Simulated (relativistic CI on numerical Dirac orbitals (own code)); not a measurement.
# Level scheme of Po⁵⁷⁺

Method of calculation: Dirac-Coulomb-Breit CI, separate exchange-only KLI orbitals for each configuration, a model potential for QED, unscaled Slater integrals (own radial code, finite nucleus).

Configurations in the expansion (outside the closed core [Ne]): 3s²3p⁶3d⁹, 3s²3p⁵3d¹⁰, 3s3p⁶3d¹⁰, 3s²3p⁶3d⁸4s, 3s²3p⁶3d⁸4p, 3s²3p⁴3d¹⁰4s, 3s²3p⁶3d⁸4d, 3s²3p⁴3d¹⁰4p, 3s²3p⁵3d⁹4s, 3s²3p⁶3d⁸4f, 3s²3p⁴3d¹⁰4d, 3s²3p⁵3d⁹4p, 3s3p⁵3d¹⁰4s, 3s²3p⁶3d⁷4s², 3s3p⁵3d¹⁰4p, 3s²3p⁵3d⁹4d, 3s²3p⁶3d⁷4s4p, 3s3p⁶3d⁹4s, 3s3p⁵3d¹⁰4d, 3s²3p⁵3d⁹4f, 3p⁶3d¹⁰4s, 3s²3p⁶3d⁸5s, 3s²3p⁶3d⁷4p², 3s²3p⁶3d⁷4s4d, 3s²3p⁶3d⁸5p, 3s3p⁶3d⁹4p, 3s²3p⁵3d⁸4s², 3p⁶3d¹⁰4p, 3s²3p⁶3d⁷4p4d, 3s²3p⁶3d⁸5d, 3s²3p⁶3d⁸5f, 3s²3p⁵3d⁸4s4p, 3p⁶3d¹⁰4d, 3s²3p⁶3d⁸5g, 3s3p⁶3d⁹4d, 3s²3p⁶3d⁷4d². Levels of other configurations are missing.

The lowest level is 3s²3p⁶3d⁹ ²D5/2, with 100 % of that term; Hund's rules for 3s²3p⁶3d⁹ give ²D with J = 5/2, in agreement.

```
No.  Configuration  Term    J   E (Ry)    %  Landé g         jj configuration (%)
  1      3s²3p⁶3d⁹    ²D  5/2    0.000  100    1.185                3d5/2^5 (100)
  2      3s²3p⁶3d⁹    ²D  3/2    9.047  100    0.784        3d3/2^3 3d5/2^6 (100)
  3     3s²3p⁵3d¹⁰   ²P°  3/2   42.629  100    1.318                3p3/2^3 (100)
  4     3s²3p⁵3d¹⁰   ²P°  1/2   85.507  100    0.643          3p1/2 3p3/2^4 (100)
  5      3s3p⁶3d¹⁰    ²S  1/2  107.115  100    1.980                     3s (100)
  6      3d⁸(3F)4s    ⁴F  9/2  163.349   85    1.287              3d5/2^4 4s (99)
  7      3d⁸(3F)4s    ²F  7/2  163.617   62    1.109             3d5/2^4 4s (100)
  8      3d⁸(1D)4s    ²D  5/2  164.201   48    1.340             3d5/2^4 4s (100)
  9      3d⁸(1D)4s    ²D  3/2  164.336   50    1.001             3d5/2^4 4s (100)
 10      3d⁸(1S)4s    ²S  1/2  166.024   53    2.014              3d5/2^4 4s (99)
 11      3d⁸(3F)4p   ⁴D°  7/2  172.209   47    1.262           3d5/2^4 4p1/2 (99)
 12      3d⁸(3F)4s    ⁴F  7/2  172.336   75    1.199     3d3/2^3 3d5/2^5 4s (100)
 13      3d⁸(3F)4p   ²G°  9/2  172.342   41    1.137          3d5/2^4 4p1/2 (100)
 14      3d⁸(3F)4s    ⁴F  5/2  172.409   63    0.958     3d3/2^3 3d5/2^5 4s (100)
 15      3d⁸(1D)4p   ²D°  3/2  173.025   30    1.269          3d5/2^4 4p1/2 (100)
 16      3d⁸(1D)4p   ²F°  5/2  173.095   40    1.072          3d5/2^4 4p1/2 (100)
 17      3d⁸(3P)4s    ⁴P  5/2  173.176   49    1.292     3d3/2^3 3d5/2^5 4s (100)
 18      3d⁸(3P)4s    ⁴P  3/2  173.246   30    1.091      3d3/2^3 3d5/2^5 4s (99)
 19      3d⁸(1G)4s    ²G  9/2  173.607   85    1.129      3d3/2^3 3d5/2^5 4s (99)
 20      3d⁸(3P)4s    ⁴P  3/2  173.646   62    1.539     3d3/2^3 3d5/2^5 4s (100)
 21      3d⁸(1G)4s    ²G  7/2  173.671   84    0.915     3d3/2^3 3d5/2^5 4s (100)
 22      3d⁸(3P)4s    ²P  1/2  173.822   67    1.315     3d3/2^3 3d5/2^5 4s (100)
 23      3d⁸(1S)4p   ²P°  1/2  174.829   64    0.657           3d5/2^4 4p1/2 (99)
 24      3d⁸(3F)4p   ⁴G°  7/2  181.198   55    1.006  3d3/2^3 3d5/2^5 4p1/2 (100)
 25      3d⁸(3F)4p   ⁴F°  5/2  181.258   39    1.109  3d3/2^3 3d5/2^5 4p1/2 (100)
 26      3d⁸(3F)4s    ⁴F  3/2  181.832   62    0.574     3d3/2^2 3d5/2^6 4s (100)
 27      3d⁸(3F)4s    ²F  5/2  181.943   36    1.038     3d3/2^2 3d5/2^6 4s (100)
 28    3s²3p⁶3d⁸4p   ²D°  3/2  182.004   25    1.186   3d3/2^3 3d5/2^5 4p1/2 (99)
 29      3d⁸(3P)4p   ²D°  5/2  182.137   27    1.069  3d3/2^3 3d5/2^5 4p1/2 (100)
 30      3d⁸(3P)4p   ⁴P°  1/2  182.376   53    1.787  3d3/2^3 3d5/2^5 4p1/2 (100)
```

Energies count from the lowest computed level; ° marks odd parity. Percentages are summed over parent terms; the parents shown are those of the largest component, closed shells are left out there. Filled j subshells are mostly left out of the jj labels.

The mean weight of the leading LS term, summed over parents, in these 30 levels is 61 %, and that of the leading jj configuration (from the same eigenvectors) 100 %, so the LS labels are nominal.

At this charge energies of transitions that change n are usually good to better than 1 %, and those within a shell (Δn = 0) to a few per cent.

LS names give the leading component of a level, which can be under half, so a name can repeat, a term be missing and a line seem to break the LS rules.

Run time: the run behind this needed 3.7 s of wall time on one thread (processor not recorded).
